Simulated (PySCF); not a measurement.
Gas-phase reaction: 2 B(OCH3)3 ⇌ B2H6 + 3 CH3COOH

Method: PySCF energies plus ideal-gas RRHO corrections (1 bar). † marks an energy on the PBE0/def2-TZVP geometry and frequencies; other levels use their own. MP2 freezes the core. All species are closed-shell singlets. B3LYP is the form with VWN-RPA correlation. MP2 isn't extrapolated to the basis-set limit.

HF/def2-TZVP† gives ΔH°(298 K) = 590 kJ.

Problem. What do PBE0/def2-TZVP, B3LYP/def2-TZVP†, MP2/def2-SVP† give?

Solution. PBE0/def2-TZVP: 508 kJ; B3LYP/def2-TZVP†: 519 kJ; MP2/def2-SVP†: 563 kJ. For scale, ΔH°(298 K) is 590 kJ at this level, 544 kJ at ωB97M-V/def2-TZVP†, and runs from 456 to 631 kJ over the 16 levels computed.
